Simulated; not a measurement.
Values are calculated unless marked as measured or tabulated.
Species: Pu. Configuration: [Rn] 5f6 7s2.

Level of theory: Dirac Kohn-Sham, PBE, spin-unpolarised, spherical densities, finite nucleus; open shells are shared between the two j in proportion to 2j + 1; Fermi nuclear charge, rms radius 5.8948 fm (a radial shooting solver on a logarithmic mesh with Libxc functionals).

Energy parts (eV):
total: -807352.44
kinetic: 998815.91
electron-nucleus: -2093071.10
Hartree: 300457.43
exchange-correlation: -13554.69

Orbitals (lengths in bohr, moments of r in powers of bohr; <r^-3> diverges for s and p1/2; r(90%) holds 90 % of the orbital's charge):
1s1/2: occ. 2; eigenvalue (eV) -121869.0; r(90%) 0.0246; <r> 0.01323
2s1/2: occ. 2; eigenvalue (eV) -22947.77; r(90%) 0.0867; <r> 0.05470
2p1/2: occ. 2; eigenvalue (eV) -22171.05; r(90%) 0.0749; <r> 0.04413
2p3/2: occ. 4; eigenvalue (eV) -17910.25; <r^-3> 38220; r(90%) 0.0888; <r> 0.05463
3s1/2: occ. 2; eigenvalue (eV) -5831.752; r(90%) 0.211; <r> 0.1425
3p1/2: occ. 2; eigenvalue (eV) -5472.027; r(90%) 0.202; <r> 0.1336
3p3/2: occ. 4; eigenvalue (eV) -4484.769; <r^-3> 9569; r(90%) 0.229; <r> 0.1525
3d3/2: occ. 4; eigenvalue (eV) -3909.307; <r^-3> 1707; r(90%) 0.204; <r> 0.1313
3d5/2: occ. 6; eigenvalue (eV) -3711.343; <r^-3> 1297; r(90%) 0.211; <r> 0.1369
4s1/2: occ. 2; eigenvalue (eV) -1503.097; r(90%) 0.443; <r> 0.3092
4p1/2: occ. 2; eigenvalue (eV) -1338.692; r(90%) 0.445; <r> 0.3070
4p3/2: occ. 4; eigenvalue (eV) -1078.518; <r^-3> 2555; r(90%) 0.497; <r> 0.3439
4d3/2: occ. 4; eigenvalue (eV) -815.3490; <r^-3> 429.5; r(90%) 0.503; <r> 0.3398
4d5/2: occ. 6; eigenvalue (eV) -767.8058; <r^-3> 317.3; r(90%) 0.518; <r> 0.3508
4f5/2: occ. 6; eigenvalue (eV) -421.5951; <r^-3> 79.38; r(90%) 0.523; <r> 0.3379
4f7/2: occ. 8; eigenvalue (eV) -408.9739; <r^-3> 74.08; r(90%) 0.530; <r> 0.3433
5s1/2: occ. 2; eigenvalue (eV) -335.0827; r(90%) 0.904; <r> 0.6403
5p1/2: occ. 2; eigenvalue (eV) -270.0120; r(90%) 0.945; <r> 0.6641
5p3/2: occ. 4; eigenvalue (eV) -206.8696; <r^-3> 617.2; r(90%) 1.06; <r> 0.7436
5d3/2: occ. 4; eigenvalue (eV) -111.1400; <r^-3> 86.48; r(90%) 1.20; <r> 0.8281
5d5/2: occ. 6; eigenvalue (eV) -101.7469; <r^-3> 62.88; r(90%) 1.25; <r> 0.8562
6s1/2: occ. 2; eigenvalue (eV) -48.6582; r(90%) 2.02; <r> 1.421
6p1/2: occ. 2; eigenvalue (eV) -29.9168; r(90%) 2.30; <r> 1.594
6p3/2: occ. 4; eigenvalue (eV) -20.0587; <r^-3> 90.48; r(90%) 2.70; <r> 1.856
7s1/2: occ. 2; eigenvalue (eV) -3.8647; r(90%) 6.10; <r> 4.131
5f5/2: occ. 2.57143; eigenvalue (eV) -2.4913; <r^-3> 6.802; r(90%) 2.34; <r> 1.411
6d3/2: occ. 0; eigenvalue (eV) -1.6041; <r^-3> 4.045; r(90%) 5.72; <r> 3.482
5f7/2: occ. 3.42857; eigenvalue (eV) -1.4803; <r^-3> 6.044; r(90%) 2.50; <r> 1.487
7p1/2: occ. 0; eigenvalue (eV) -1.3675; r(90%) 8.54; <r> 5.631
6d5/2: occ. 0; eigenvalue (eV) -1.1995; <r^-3> 2.532; r(90%) 6.36; <r> 3.834
7p3/2: occ. 0; eigenvalue (eV) -0.8591; <r^-3> 4.615; r(90%) 10.1; <r> 6.695

The highest occupied level is 5f7/2 at -1.480 eV. The configuration is held as typed, so some empty levels lie below it. Summed over all electrons, <r^2> = 98.53 bohr^2, which gives a Langevin (diamagnetic) susceptibility term of -78 x 10^-6 cm^3/mol. The electron density at the nucleus is 7.245e+06 e/bohr^3. The density falls to 0.001 e/bohr^3 at r = 5.24 bohr. For comparison, the ionisation energy in NIST's Atomic Spectra Database is 6.026 eV (measured). In exact Kohn-Sham theory the highest level is minus the ionisation energy, but local and semilocal functionals leave it too shallow, through self-interaction and a potential that decays too fast; potentials with the right tail come closer.

Beside tabulated values, note that spin-unpolarised runs miss the spin-polarisation part of the exchange energy of open shells.

Cost: the run behind this took 0.3 s on one thread (processor not recorded).
